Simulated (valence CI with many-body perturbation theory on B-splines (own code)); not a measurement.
## Sensitivity of CI+MBPT for Cm⁵⁶⁺

Computed by valence CI with perturbative core correlation (CI+MBPT): four valence electrons over a frozen Dirac-Fock core [Kr], a basis of 6 s, 6 p, 5 d, 5 f, 1 g functions for each j, with the one-electron correlation potential Σ1 (screened to all orders), the two-electron term Σ2, the three-electron term Σ3, Breit, model QED; selected single and double excitations, second order for the rest, scaled by the run's own slope (own B-spline code, finite nucleus).

The last digits are not significant, and no measured levels were compared; by estimate large intervals hold to a few tenths of a per cent, small ones and those within an open d or f shell to about a per cent. The list stops below the first excitations out of the core. Only levels of the ground parity were solved; by the run's estimate the other parity begins above the list, which can be wrong where configurations are misplaced.

The reference run has the lowest level (4d3/2^4) J=0 and an ionisation energy of 3516.36 eV. Its largest variational space holds 8605 state functions.

Levels are named by their leading jj configuration (3d3/2^4 stands for four electrons in 3d with j = 3/2), which in mixed levels can hold well under half, so a name can repeat and another be missing. Letters in brackets count levels of one name in rising energy.

Changed runs:
A. box radius (bohr) 2.6198 → 3.94
B. scale of Σ1 1 → 0; three-electron term on → off
C. selection threshold (hartree) 2e-08 → 1e-05
D. closed core [Kr] → [Kr] 4d1 (bad on purpose)

Excitation energies of the reference run in cm⁻¹, and shifts in cm⁻¹:

```tsv
Level	Reference	A	B	C
(4d3/2^3 4d5/2) J=1	541985	0	-2193	+3.2
(4d3/2^3 4d5/2) J=4	600157	0	-1277	+1.4
(4d3/2^3 4d5/2) J=2	615771	-0.1	-1580	+0.5
(4d3/2^3 4d5/2) J=3	628967	-0.1	-1202	+1.3
(4d3/2^2 4d5/2^2) J=2 [a]	1122160	-0.1	-3704	0
(4d3/2^2 4d5/2^2) J=0 [a]	1124660	0	-2965	+0.7
(4d3/2^2 4d5/2^2) J=4 [a]	1141230	-0.1	-3461	+0.5
(4d3/2^2 4d5/2^2) J=3 [a]	1147480	-0.1	-3127	+0.1
(4d3/2^2 4d5/2^2) J=5	1166610	-0.1	-2946	+1.2
(4d3/2^2 4d5/2^2) J=6	1183270	-0.1	-3027	+1.3
(4d3/2^2 4d5/2^2) J=1	1189350	-0.1	-2892	+0.3
(4d3/2^2 4d5/2^2) J=3 [b]	1200280	-0.1	-2677	-0.1
Ionisation energy (eV)	3516.36	-0.00072	-3.07	+0.0004
```

Run D: It gave no result: the perturbation theory needs a core of closed shells. The program said: "the core must hold closed shells only".

Time and hardware: 4 of the runs behind this took 24 to 28 s of wall time each, on one thread of Intel Xeon 6975P-C (Granite Rapids). The hosts were shared with other jobs, which can slow a run.
